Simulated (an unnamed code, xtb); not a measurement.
# A geometry optimisation of CH2F2Si− with r2SCAN-D4/def2-SVPD

The starting geometry of this gas-phase doublet has its atoms placed at random.

```yaml
atoms:
  - { symbol: C, position_ang: [-1.9003, 0.4615, -0.0900] }
  - { symbol: F, position_ang: [1.0661, 1.4723, -0.0054] }
  - { symbol: F, position_ang: [0.9121, -0.3808, -0.6072] }
  - { symbol: Si, position_ang: [0.2265, 0.9506, -1.4604] }
  - { symbol: H, position_ang: [-1.2159, 1.7186, 0.0415] }
  - { symbol: H, position_ang: [0.1366, -0.2467, -0.4533] }
```

One run relaxed it with r2SCAN-D4/def2-SVPD. What is a likely outcome?

It ends as `[CH2][Si-](F)F`. Contacts that open: F3–H6 (0.80 → 3.16 Å), Si4–H6 (1.57 → 2.49 Å). Contacts that close: C1–Si4 (2.58 → 1.81 Å), C1–H5 (1.44 → 1.10 Å), C1–H6 (2.19 → 1.10 Å).

The energy falls by 10.15 eV over 19 steps:

```json
{"step": "1", "E − E(last) (eV)": "10.149"}
{"step": "3", "E − E(last) (eV)": "5.264"}
{"step": "5", "E − E(last) (eV)": "3.551"}
{"step": "7", "E − E(last) (eV)": "2.362"}
{"step": "9", "E − E(last) (eV)": "0.769"}
{"step": "11", "E − E(last) (eV)": "0.262"}
{"step": "13", "E − E(last) (eV)": "0.076"}
{"step": "15", "E − E(last) (eV)": "0.013"}
{"step": "17", "E − E(last) (eV)": "0.000"}
{"step": "19", "E − E(last) (eV)": "0.000"}
```

Final geometry (Å):

```
atom    x (Å)    y (Å)    z (Å)
   C  -0.9392   0.5358   0.0384
   F   1.3911   2.0750  -0.5251
   F   1.4986  -0.4780  -1.0315
  Si   0.4129   0.8241  -1.1262
   H  -1.6076   1.3974   0.2104
   H  -1.5308  -0.3789  -0.1409
```

From the same start GFN2-xTB reaches the same bonding as this run.

From so rough a start the end depends on the optimiser's path, so another program may land elsewhere. The end wasn't checked by frequencies. Open shells are spin-unrestricted. Run with the unnamed code, 47 s on 2 threads of Intel(R) Xeon(R) 6975P-C (Granite Rapids), with other jobs on the host.
